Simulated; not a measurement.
All-electron atom: Lr3+ in [Rn] 5f14 (the NIST ground configuration).

Method: scalar-relativistic Kohn-Sham, exchange-only PBE, spin-polarised, spherical densities, finite nucleus; Fermi nuclear charge, rms radius 5.95 fm (estimated from 0.836 A^(1/3) + 0.57 fm); computed with a radial shooting solver on a logarithmic mesh with Libxc functionals.

Energy parts (Ry):
total: -74967.8468
kinetic: 93204.0707
electron-nucleus: -194259.9463
Hartree: 27237.4591
exchange: -1149.4303

Orbitals (lengths in bohr, moments of r in powers of bohr; r(max) is where P^2 peaks):
orbital  occ.  eigenvalue (Ry)      <r>      <r^2>   <1/r>    r(max)
1s          2        -11302.20  0.01143  0.0001869   153.0  0.006493
2s          2        -2212.965  0.04790   0.002748   36.15   0.04015
2p          6        -1753.328  0.04633   0.002640   27.99   0.03566
3s          2        -579.4337   0.1241    0.01768   13.14    0.1147
3p          6        -454.9836   0.1312    0.02000   10.90    0.1206
3d         10        -365.4434   0.1201    0.01685   9.952   0.09920
4s          2        -158.1860   0.2658    0.07975   5.761    0.2543
4p          6        -117.7409   0.2917    0.09658   4.888    0.2777
4d         10        -83.61370   0.3012     0.1042   4.402    0.2801
4f         14        -49.77272   0.2897    0.09722   4.060    0.2385
5s          2        -38.36207   0.5353     0.3203   2.686    0.5142
5p          6        -25.26860   0.6103     0.4181   2.260    0.5788
5d         10        -13.41231   0.7020     0.5595   1.903    0.6429
5f         14         -2.65825   0.9844      1.175   1.350    0.7625
6s          2         -6.99149    1.172      1.534   1.138     1.071
6p          6         -3.97507    1.491      2.501  0.8662     1.313

The highest occupied level is 5f at -36.167 eV. For comparison, the ionisation energy in NIST's Atomic Spectra Database is 43.6 eV (semi-empirical). In exact Kohn-Sham theory the highest level is minus the ionisation energy, but local and semilocal functionals leave it too shallow, through self-interaction and a potential that decays too fast; potentials with the right tail come closer. The density falls to 0.001 e/bohr^3 at r = 3.24 bohr.

Beside tabulated values, note that scalar-relativistic runs lack spin-orbit coupling.

The run behind this took 0.34 s of wall time on one thread (processor not recorded).
